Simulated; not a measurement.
A nudged elastic band was laid between two geometries of C₂H₄AlSi (8 atoms, charge -1, multiplicity 1).

Theory: RKS B3LYP-D4/def2-SVP.

```json
{"movable images": "7", "climbing image": "yes", "spring": "5.0 eV/Å²", "optimiser": "quadratic models (default)", "start path": "IDPP", "force threshold": "0.03 eV/Å", "iteration limit": "42", "end points": "relaxed"}
```

Initial state:

```xyz
8
Properties=species:S:1:pos:R:3
C 1.936 -2.264 2.019
C 1.597 -1.288 1.284
Al 1.084 0.117 0.220
Si -1.229 0.446 -0.633
H 2.029 1.315 -0.304
H -1.867 1.737 -0.171
H -1.315 0.549 -2.139
H -2.236 -0.613 -0.276
```

Final state:

```xyz
8
Properties=species:S:1:pos:R:3
C 2.842 -2.213 0.071
C 2.042 -1.265 0.330
Al 0.866 0.099 0.689
Si -1.284 0.450 -0.515
H 1.043 1.240 1.814
H -1.442 1.841 -1.086
H -1.568 -0.463 -1.676
H -2.500 0.312 0.373
```

Task: Which bonds break or form, and what moves?

Result: No bond is made or broken. The dihedral C2–Al3–Si4–H7 goes from -124 to -5°. The two ends are copies of one structure, up to a mirror image or an exchange of like atoms.

Task: What energy profile does the band end with?

Result: The forces met the threshold. The highest image is number 4 of 0 to 8, 0.005 eV above the ends, which have the same energy within 2 meV. The top lies less than 8 meV above the higher end, about what the thresholds resolve: that end is a shoulder or a very shallow well. A vibrational analysis at the climbing image gives one clearly imaginary mode, 41i cm⁻¹: a first-order saddle point. Limits of this set-up: an anion without diffuse functions, the dipole of an ion depends on the origin.

```csv
image,path coordinate (Å),energy (eV),dihedral C2–Al3–Si4–H7 (°)
0,0.00,0.000,-124
1,0.48,0.001,-108
2,0.95,0.002,-93
3,1.43,0.004,-78
4,1.90,0.005,-63
5,2.37,0.005,-48
6,2.84,0.003,-34
7,3.32,0.001,-19
8,3.79,0.000,-5
```

Task: What is the geometry of the highest image?

Result: 
```xyz
8
Properties=species:S:1:pos:R:3
C 2.360 -2.546 0.806
C 1.810 -1.411 0.669
Al 1.005 0.227 0.469
Si -1.270 0.476 -0.515
H 1.629 1.654 0.875
H -1.816 1.885 -0.544
H -1.373 0.025 -1.950
H -2.345 -0.311 0.190
```

The band took 6 iterations and about 2.3 core-minutes.

Time of the run: 2.3 min on 1 thread of Arm Neoverse V2, on a shared host, peak memory 0.16 GiB.
